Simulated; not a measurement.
Species: As XXVII. Configuration: [He] 2s2 2p3. Calculated with a radial shooting solver on a logarithmic mesh with Libxc functionals: scalar-relativistic Kohn-Sham, exchange-only LDA, spin-polarised, spherical densities, finite nucleus; open shells are filled with parallel spins first; Fermi nuclear charge, rms radius 4.0968 fm.

Normalised radial functions P(r) = r R(r), r in bohr:

```
   r/bohr * 1s down, o 2s up, + 3s up (the largest magnitude, 4.21, reaches the edge; | marks zero, & curves that meet)
 0.001523                             |&  *
 0.002114                             |+o  *
 0.002935                             |+o    *
 0.004074                             | +o     *
  0.00561                             | + o       *
 0.007788                             |  + o         *
  0.01081                             |  +  o            *
  0.01501                             |   +  o               *
  0.02083                             |   +   o                 *
  0.02892                             |   +   o                  *
  0.04015                             |  +  o                   *
  0.05529                             + o                  *
  0.07676                        o +  |              *
   0.1066                  o    +     |       *
   0.1479              o        +     |  *
   0.2053               o           + |*
    0.285                    o        *    +
   0.3957                         o   *          +
   0.5449                            o*        +
   0.7564                             &   +
     1.05                             &+
    1.458                             &
```

1s down: eigenvalue -13274.6 eV, 0 radial nodes, <r> = 0.0454 bohr, 90 % of the charge inside 0.0811 bohr. 2s up: eigenvalue -2857.9 eV, 1 radial node at r = 0.0605 bohr, <r> = 0.192 bohr, 90 % of the charge inside 0.295 bohr. 3s up (empty): eigenvalue -1172.5 eV, 2 radial nodes at r = 0.0578, 0.229 bohr, <r> = 0.456 bohr, 90 % of the charge inside 0.659 bohr.

The calculation behind this took 0.07 s of wall time on one thread of Arm Neoverse V1. The host was shared with other jobs.
